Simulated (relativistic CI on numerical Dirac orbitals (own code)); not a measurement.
## Line list: Electric-dipole lines, Th⁹⁺

Calculated at this level of theory: Dirac-Coulomb-Breit CI, separate exchange-only KLI orbitals for each configuration, model QED (radiative potential, 1s self-energy scaled to tabulated hydrogen-like ionisation energies), unscaled Slater integrals (own radial code, finite nucleus).

Configuration list (outside the closed core [Xe] 4f14): 5d¹⁰6s²6p, 5d¹⁰6s²5f, 5d¹⁰6s6p², 5d¹⁰6s²6d, 5d¹⁰6p³, 5d¹⁰6s6p6d, 5d¹⁰6s²6f, 5d¹⁰6s6p5f, 5d¹⁰6s5f², 5d¹⁰6s²7s, 5d¹⁰6p²5f, 5d¹⁰6s²6g, 5d¹⁰6s6p6f, 5d¹⁰6s²7p, 5d⁹6s²6p5f, 5d¹⁰6p²6d, 5d¹⁰6s6p6g, 5d¹⁰6s6d², 5d¹⁰6s²5g, 5d¹⁰6s²7d, 5d¹⁰6s6p7s, 5d¹⁰6p²7s, 5d¹⁰6s²8s, 5d¹⁰6p5f6d, 5d¹⁰6s6d7s, 5d¹⁰6s5f6f, 5d¹⁰6s²8p, 5d⁹6s²6p², 5d¹⁰6s6p7p, 5d¹⁰6p5f², 5d¹⁰5f³, 5d¹⁰5f²6d, 5d¹⁰5f²6f, 5d¹⁰6p6d², 5d¹⁰5f6d², 5d¹⁰6d³, 5d¹⁰6d²6f, 5d¹⁰6s5f6d, 5d¹⁰6s5f7s, 5d¹⁰5f6d7s, 5d¹⁰5f²7s, 5d¹⁰6p6f², 5d¹⁰5f6f², 5d¹⁰6d6f², 5d¹⁰6f³. Double excitations out of closed p, d and f shells are left out; levels of such configurations are missing from the list, as are those of other unlisted configurations, and high levels can miss mixing partners. Some configurations lack a partner that the ground configuration has and come out too high, among them 5d⁹6s²6p5f, 5d⁹6s²6p², 5d¹⁰6s²7s, 5d¹⁰6s²6g, 5d¹⁰6s²7p.

```
λ vac (Å)                   Lower                     Upper   A (s⁻¹)  E lower (eV)  E upper (eV)
   224.90    5d¹⁰6s²5f ²F°5/2 [4]     5d¹⁰6s²5g ²G7/2 [129]  1.15e+11       21.9719       77.1014
   227.59    5d¹⁰6s²5f ²F°7/2 [5]     5d¹⁰6s²5g ²G9/2 [128]  1.20e+11       22.5914       77.0677
   311.30     5d¹⁰6s6p² ⁴P1/2 [3]    5d¹⁰6s6p6d ⁴D°3/2 [44]  6.45e+10       17.9106       57.7390
   321.01     5d¹⁰6s6p² ⁴P5/2 [7]    5d¹⁰6s6p6d ⁴D°7/2 [81]  4.60e+10       27.7828       66.4062
   322.56     5d¹⁰6s6p² ⁴P5/2 [7]    5d¹⁰6s6p6d ⁴D°5/2 [80]  3.74e+10       27.7828       66.2201
   328.16   5d¹⁰6s6p5f ⁴G9/2 [16]  5d¹⁰6s5f6d ⁴H°11/2 [132]  3.76e+10       39.7640       77.5451
   349.01    5d¹⁰6s²6d ²D3/2 [12]   5d¹⁰6s6p6d ²F°5/2 [112]  5.76e+10       37.8034       73.3282
   380.47    5d¹⁰6s²5f ²F°5/2 [4]     5d¹⁰6s6p5f ²D3/2 [40]  4.28e+10       21.9719       54.5588
   380.62    5d¹⁰6s²5f ²F°7/2 [5]     5d¹⁰6s6p5f ²D5/2 [42]  4.18e+10       22.5914       55.1659
   387.20    5d¹⁰6s6p² ²P3/2 [22]   5d¹⁰6s6p6d ²D°5/2 [116]  5.31e+10       42.7388       74.7592
   387.22    5d¹⁰6s²6p ²P°3/2 [2]      5d¹⁰6s6p² ²P3/2 [22]  3.71e+10       10.7199       42.7388
   389.62    5d¹⁰6s²6d ²D5/2 [20]   5d¹⁰6s6p6d ²F°7/2 [114]  4.72e+10       41.9546       73.7766
   395.82     5d¹⁰6s6p² ²P1/2 [9]       5d¹⁰6p³ ²D°3/2 [65]  3.87e+10       31.1697       62.4933
   396.94    5d¹⁰6s²6p ²P°3/2 [2]      5d¹⁰6s²6d ²D5/2 [20]  2.03e+10       10.7199       41.9546
   398.22    5d¹⁰6s²5f ²F°5/2 [4]     5d¹⁰6s6p5f ²G7/2 [36]  2.50e+10       21.9719       53.1063
   399.31    5d¹⁰6s²5f ²F°5/2 [4]     5d¹⁰6s6p5f ²F5/2 [35]  2.75e+10       21.9719       53.0214
   399.49    5d¹⁰6s²5f ²F°7/2 [5]     5d¹⁰6s6p5f ²G9/2 [38]  2.57e+10       22.5914       53.6274
   400.80    5d¹⁰6s²5f ²F°7/2 [5]     5d¹⁰6s6p5f ²F7/2 [37]  2.92e+10       22.5914       53.5253
   410.23     5d¹⁰6s6p² ⁴P5/2 [7]    5d¹⁰6s6p6d ⁴F°7/2 [47]  1.57e+10       27.7828       58.0056
   413.31  5d¹⁰6s6p5f ⁴G11/2 [26]  5d¹⁰6s5f6d ⁴H°13/2 [148]  2.95e+10       48.7626       78.7608
```

Terms are leading LS components. Brackets give the number of a level in order of energy, since labels repeat. The list gives strong lines, with weight on those to low levels, without lines whose two gauges differ by over a factor of 2.5, among the lowest 400 of 1615 levels, so that lines to higher ones, which can be the strongest, are missing. Levels whose partners in the same complex of configurations lie outside the list can be far off, and so can their lines. Rates are taken at the computed energies, electric ones in the length gauge.

At this charge transitions that keep the count of f electrons are usually good to a few per cent. Levels and lines within the n = 5 or 6 shells can be off by up to 10 % or somewhat more, and those that change n by about 2 %, since core polarisation is missing. Levels that differ in their count of f electrons can be misplaced by several ten thousand cm⁻¹, since the correlation energy of f electrons is missing or only estimated; rates across such gaps can be off by orders of magnitude.

LS names give the leading component of a level, which can be under half, so a name can repeat, a term be missing and a line seem to break the LS rules.

The run behind this took 5.9 s (wall time) on one thread of Intel Xeon Platinum 8488C (Sapphire Rapids). The host was shared with other jobs.
